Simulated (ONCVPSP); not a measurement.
## How hard is this lawrencium (Lr) ONCV potential?

```
Element                 : lawrencium (Lr)
Generator               : ONCVPSP 4.0.1
Type                    : optimised norm-conserving Vanderbilt (ONCV)
Functional              : PBE
Relativity              : scalar-relativistic
Frozen core             : [Xe] 4f14 5d10 5f14
Valence charge          : 11
Reference configuration : 6s2 6p6 6d1 7s2
Partial waves           : 6s+7s: rc 1.80 bohr, ncon 3, nbas 7, qcut 6.2 1/bohr, 2 projectors; 6p: rc 2.20 bohr, ncon 3, nbas 7, qcut 7.1 1/bohr, 2 projectors, debl 3.4 Ha; 6d: rc 3.20 bohr, ncon 4, nbas 9, qcut 5.8 1/bohr, 2 projectors, debl 1.7 Ha; f scattering state at 0.05 Ha: rc 3.20 bohr, ncon 4, nbas 7, qcut 3.1 1/bohr, 2 projectors, debl 2.6 Ha
Local potential         : polynomial inside 1.55 bohr (lpopt 5, dvloc0 0 Ha)
Core correction         : Teter function, fcfact 2, rcfact 1.4
```

**Question.** For each optimised wave give the share of its norm inside rc, the residual kinetic energy above qcut (Ha) and the cutoffs (Ha) for errors of 10, 1, 0.1 and 0.01 mHa per electron.

**Answer.**

```json
{"wave": "6s", "norm inside rc": "0.940", "residual KE": "1.7e-05", "10 mHa": "11.1", "1 mHa": "14.6", "0.1 mHa": "17.1", "0.01 mHa": "29.6"}
{"wave": "7s", "norm inside rc": "0.052", "residual KE": "1.2e-05", "10 mHa": "8.6", "1 mHa": "13.5", "0.1 mHa": "16.6", "0.01 mHa": "20.4"}
{"wave": "6p", "norm inside rc": "0.903", "residual KE": "7.0e-08", "10 mHa": "5.8", "1 mHa": "13.8", "0.1 mHa": "17.6", "0.01 mHa": "20.4"}
{"wave": "p projector 2", "norm inside rc": "0.213", "residual KE": "8.7e-07", "10 mHa": "10.6", "1 mHa": "17.5", "0.1 mHa": "21.1", "0.01 mHa": "23.1"}
{"wave": "6d", "norm inside rc": "0.568", "residual KE": "7.0e-10", "10 mHa": "5.2", "1 mHa": "7.5", "0.1 mHa": "9.5", "0.01 mHa": "11.2"}
{"wave": "d projector 2", "norm inside rc": "0.202", "residual KE": "4.9e-10", "10 mHa": "6.4", "1 mHa": "8.5", "0.1 mHa": "10.4", "0.01 mHa": "12.1"}
{"wave": "f projector 1", "norm inside rc": "0.000", "residual KE": "2.1e-06", "10 mHa": "0.1", "1 mHa": "0.2", "0.1 mHa": "0.6", "0.01 mHa": "2.5"}
{"wave": "f projector 2", "norm inside rc": "0.199", "residual KE": "7.9e-02", "10 mHa": "14.0", "1 mHa": "24.9", "0.1 mHa": "28.2", "0.01 mHa": "42.1"}
```

The occupied waves need 15 Ha and 18 Ha for 1 and 0.1 mHa. Rows with under 1 % of the norm inside rc give no meaningful cutoff. Note: no bound ghost flagged; GHOST(+) flagged for s at 130.9 eV. 2 of 4 tests not solved or not reliable.

Run time: the ONCVPSP run behind this took 4.7 s of wall time on one thread (processor not recorded).
